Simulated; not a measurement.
`NBCBr` + H₂ → `BCBr` + NH₃ at 500 K and 1 bar (hydrogenolysis of a B–N bond).

Calculated with an electronic-structure code (gas phase, PBE0-D4/def2-TZVP geometries, no zero-point term in ΔE). CBS: MP2 limit from def2 TZ/QZ plus the TZ coupled-cluster correction, frozen cores. This one scheme is used for every species. For Br outer-core shells are correlated without core-valence functions, which leaves a few kJ/mol of doubt a bond. Scalar relativity is left out up to krypton. Each species was taken in one conformer, which may not be the lowest. Close contacts that the SMILES don't draw, and that count in the energies: Br···B 2.32 Å in `BCBr`.

```tsv
species	CCSD(T)/CBS energy (Eh)	H − E (kJ/mol)	S (J/(mol·K))
`NBCBr`	-2693.93222	215.9	362.8
H₂	-1.17544	41.0	145.5
`BCBr`	-2638.55349	156.8	321.1
NH₃	-56.50880	108.2	211.8
```

H − E and S are ideal-gas, rigid-rotor, harmonic terms from PBE0-D4/def2-TZVP, for one conformer and one mirror image of each species. For small species the MP2-based limit differs from directly extrapolated CCSD(T) by up to some mEh (0.8 for H₂); such offsets cancel only in part. 1 Eh = 2625.50 kJ/mol, R = 8.31446 J/(mol·K).

**Question.** By hand: ΔE, ΔH, ΔS and ΔG.

**Answer.** ΔE = (-2638.55349) + (-56.50880) − (-2693.93222) − (-1.17544) = 0.04537 Eh = 119.1 kJ/mol. Δ(H − E) = 156.8 + 108.2 − 215.9 − 41.0 = 8.1, so ΔH = 127.2 kJ/mol. ΔS = 321.1 + 211.8 − 362.8 − 145.5 = 24.6 J/(mol·K). ΔG = 127.2 − 500 × (24.6)/1000 = 114.9 kJ/mol.

**Question.** By hand: the equilibrium constant, and the temperature at which ΔG would vanish if ΔH and ΔS stayed fixed.

**Answer.** log₁₀ K = −ΔG/(RT ln 10) = -12.0. ΔG = 0 at ΔH/ΔS = 5171 K, far beyond where these terms or the molecules hold.

ΔH outweighs TΔS. A doubt of 5 kJ/mol in ΔE shifts log₁₀ K by 0.5 here. Other conformers and mirror images would add mixing entropy, several J/(mol·K) or more a flexible species. These are equilibria of isolated gas molecules and say nothing of rates. Largest T1 diagnostic: 0.010 (customary marks: 0.02 for closed shells, 0.045 for open ones).

Wall times of runs on species here (2 to 9 atoms): PBE0-D4/def2-TZVP relaxation (4 runs), 0.15 to 21 s each; PBE0-D4/def2-TZVP vibrational analysis (4 runs), 0.15 to 82 s each. They ran on 2 to 4 threads of various AMD EPYC and Arm Neoverse processors (where recorded). Some hosts were shared with other jobs. The program was a development build.
